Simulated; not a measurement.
Results of a calculation; reference values are marked as such.
Rn, configuration [Rn].

Code: a radial shooting solver on a logarithmic mesh with Libxc functionals. Model: scalar-relativistic Kohn-Sham, PBE, spin-polarised, spherical densities, finite nucleus; Fermi nuclear charge, rms radius 5.6915 fm.

Energy parts (eV):
total: -640756.96
kinetic: 734210.01
electron-nucleus: -1607137.06
Hartree: 243583.70
exchange-correlation: -11413.62

Orbitals (lengths in bohr, moments of r in powers of bohr):
orbital  occ.  eigenvalue (eV)      <r^2>
1s          2        -98551.86  0.0003153
2s          2        -17947.94   0.004753
2p          6        -15225.89   0.004119
3s          2        -4401.938    0.03048
3p          6        -3631.802    0.03196
3d         10        -2892.132    0.02651
4s          2        -1049.359     0.1435
4p          6        -797.0798     0.1654
4d         10        -519.3667     0.1832
4f         14        -216.6947     0.1963
5s          2        -201.4267     0.6615
5p          6        -127.7970     0.8521
5d         10         -46.2767      1.327
6s          2         -21.8453      3.914
6p          6          -7.7175      7.054

The highest occupied level is 6p at -7.717 eV. The density falls to 0.001 e/bohr^3 at r = 4.57 bohr. The electron density at the nucleus is 4.094e+06 e/bohr^3 (large components only). Summed over all electrons, <r^2> = 76.27 bohr^2, which gives a Langevin (diamagnetic) susceptibility term of -60.4 x 10^-6 cm^3/mol.

Run time: the calculation behind this took 14 s of wall time on one thread (processor not recorded).
